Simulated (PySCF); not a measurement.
Several orderings of computed values.

Each SMILES stands for a single optimised conformer of the isolated species, non-relativistic unless stated; the electronic structure was computed with PySCF and density fitting.

Dipoles, sizes and rotational constants follow the conformer. The torsions of the flexible species, by atom-mapped SMILES:
- `[NH2:1][SiH2:2][B:3]([OH:4])[OH:5]`: N1–Si2–B3–O4 99°, H–N1–Si2–B3 -53°, H–N1–Si2–B3 173°, H–O4–B3–Si2 -178°, H–O5–B3–Si2 -1°
- `[O+:1]#[C:2][CH2:3][CH:4]([F:5])[F:6]`: C2–C3–C4–F5 47°
- `[O:1]=[CH:2][CH:3]([F:4])[F:5]`: O1–C2–C3–F4 -120°
- `[BH3-:1][NH2+:2][CH2:3][CH2:4][CH:5]=[CH2:6]`: B1–N2–C3–C4 74°, N2–C3–C4–C5 62°, C3–C4–C5–C6 -103°

The conformers of `[SiH3]O[C@@H]1C[SiH2]CCO1` aren't listed.

(1) Rank by lowest triplet excitation (Tamm–Dancoff), highest first (TDA PBE0/def2-SVPD at PBE0-D3(BJ)/def2-SVP geometries).
A. `[O+]#CCC(F)F`
B. `CC(C)(C)[SiH3]`
C. `C#C[Si@H]1C=C[Si@@H](C)C=C1`
D. `FC1(F)CO1`
E. `C1CO[C@H](O[SiH3])C[SiH2]1`
F. `N#Cc1cccs1`
G. `N[SiH2]B(O)O`

(2) Rank by smallest rotational constant, highest first (PBE0-D3(BJ)/def2-SVP).
A. `C(#[O+])CC(F)F`
B. `C#C[Si@H]1C=C[Si@@H](C)C=C1`
C. `FC1(F)CO1`
D. `O=CC(F)F`

(3) Rank by electronic spatial extent ⟨r²⟩ about the centre of nuclear charge, highest first (PBE0/def2-SVPD at PBE0-D3(BJ)/def2-SVP geometries).
A. `[BH3-][NH2+]CCC=C`
B. `CC(C)(C)[SiH3]`
C. `FC1(F)CO1`
D. `[O+]#CCC(F)F`
E. `O=CC(F)F`

(4) Rank by dipole moment, lowest first (PBE0/def2-SVPD at PBE0-D3(BJ)/def2-SVP geometries).
A. `C#C[Si@H]1C=C[Si@@H](C)C=C1`
B. `CC(C)(C)[SiH3]`
C. `N#CC1=CC=CS1`
D. `[BH3-][NH2+]CCC=C`

(5) By how much do the two ends of that ranking differ?

(6) Rank by HOMO energy, lowest first (PBE0/def2-SVPD at PBE0-D3(BJ)/def2-SVP geometries).
A. `[NH2+](CCC=C)[BH3-]`
B. `N[SiH2]B(O)O`
C. `C#C[Si@H]1C=C[Si@@H](C)C=C1`
D. `O=CC(F)F`
E. `[O+]#CCC(F)F`
F. `FC1(F)CO1`
G. `CC(C)([SiH3])C`

(7) By how much do the two ends of that ranking differ?

(8) Rank by static isotropic polarisability, highest first (PBE0/def2-SVPD at PBE0-D3(BJ)/def2-SVP geometries).
A. `[BH3-][NH2+]CCC=C`
B. `C#C[Si@H]1C=C[Si@@H](C)C=C1`
C. `CC(C)(C)[SiH3]`
D. `[O+]#CCC(F)F`
E. `FC1(F)CO1`
F. `O=CC(F)F`
G. `N[SiH2]B(O)O`
H. `[SiH3]O[C@@H]1C[SiH2]CCO1`

(9) By how much do the two ends of that ranking differ?

Results:

(1) D (7.89 eV), B (6.87 eV), E (6.72 eV), A (5.50 eV), G (5.00 eV), C (3.98 eV), F (3.30 eV).

(2) C (4.477 GHz), D (3.029 GHz), A (1.809 GHz), B (0.673 GHz).

(3) A (741 bohr²), B (642 bohr²), D (573 bohr²), E (378 bohr²), C (302 bohr²).

(4) B (0.80 D), A (1.04 D), C (4.86 D), D (5.27 D).

(5) By 4.47 D, between `[BH3-][NH2+]CCC=C` and `CC(C)(C)[SiH3]`.

(6) E (-15.82 eV), F (-9.55 eV), D (-8.47 eV), G (-7.89 eV), C (-7.70 eV), A (-7.59 eV), B (-7.30 eV).

(7) By 8.52 eV, between `N[SiH2]B(O)O` and `[O+]#CCC(F)F`.

(8) B (131.7 au), H (105.7 au), C (79.7 au), A (77.4 au), G (59.7 au), D (36.4 au), F (30.4 au), E (28.8 au).

(9) By 102.9 au, between `C#C[Si@H]1C=C[Si@@H](C)C=C1` and `FC1(F)CO1`.

Wall times: PBE0-D3(BJ)/def2-SVP geometry optimisation (4 runs, 7 to 19 atoms), 10 s to 5.3 min each; TDDFT PBE0/def2-SVPD (9 runs, 7 to 20 atoms), 22 s to 16 min each. They ran on one thread of Arm Neoverse N1 or Arm Neoverse V1 (where recorded). This isn't a like-for-like benchmark. Some hosts were shared with other jobs, which can slow a run.
